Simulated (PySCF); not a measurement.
This sextet lies within 0.05 eV of the relaxed doublet at the level B3LYP-D3(BJ)/def2-TZVP // BP86-D3(BJ)/def2-SVP (PySCF).

```xyz
25

Fe     0.1110    -0.0154     0.1502
N     -0.9267    -1.9822     0.1225
H     -1.9525    -1.9266    -0.0284
H     -0.8291    -2.5285     1.0007
H     -0.5944    -2.6316    -0.6166
N     -1.8408     0.9733     0.5450
H     -2.5047     0.9507    -0.2531
H     -1.7680     1.9813     0.7856
H     -2.3763     0.5633     1.3347
N      1.9854    -1.1948    -0.0424
H      2.8540    -0.6551     0.1378
H      2.1346    -1.6086    -0.9834
H      2.0494    -2.0056     0.6033
N      0.4077     0.0586     2.3522
H     -0.1570    -0.6334     2.8827
H      0.1633     0.9698     2.7864
H      1.3827    -0.1191     2.6623
N      1.2891     1.8606    -0.0426
H      1.8927     2.0767     0.7742
H      0.7119     2.7157    -0.1643
H      1.9389     1.8775    -0.8524
N     -0.2519     0.1887    -2.0335
H     -0.9913    -0.4372    -2.4075
H      0.5769    -0.0164    -2.6251
H     -0.5462     1.1389    -2.3318
```

Charge 3, multiplicity 6.

**Question.** Give the Mulliken and meta-Löwdin atomic charges from BP86-D3(BJ)/def2-TZVP // BP86-D3(BJ)/def2-SVP (PySCF 2.14.0).

**Answer.** 
| atom | Mulliken (e) | meta-Löwdin (e) |
|---|---|---|
| Fe1 | 0.67 | 1.45 |
| N2 | -0.59 | -0.60 |
| H3 | 0.33 | 0.29 |
| H4 | 0.33 | 0.29 |
| H5 | 0.33 | 0.29 |
| N6 | -0.59 | -0.60 |
| H7 | 0.33 | 0.29 |
| H8 | 0.33 | 0.29 |
| H9 | 0.33 | 0.29 |
| N10 | -0.59 | -0.60 |
| H11 | 0.33 | 0.29 |
| H12 | 0.33 | 0.29 |
| H13 | 0.33 | 0.29 |
| N14 | -0.59 | -0.60 |
| H15 | 0.33 | 0.29 |
| H16 | 0.33 | 0.29 |
| H17 | 0.33 | 0.29 |
| N18 | -0.59 | -0.60 |
| H19 | 0.33 | 0.29 |
| H20 | 0.33 | 0.29 |
| H21 | 0.33 | 0.29 |
| N22 | -0.59 | -0.60 |
| H23 | 0.33 | 0.29 |
| H24 | 0.33 | 0.29 |
| H25 | 0.33 | 0.29 |
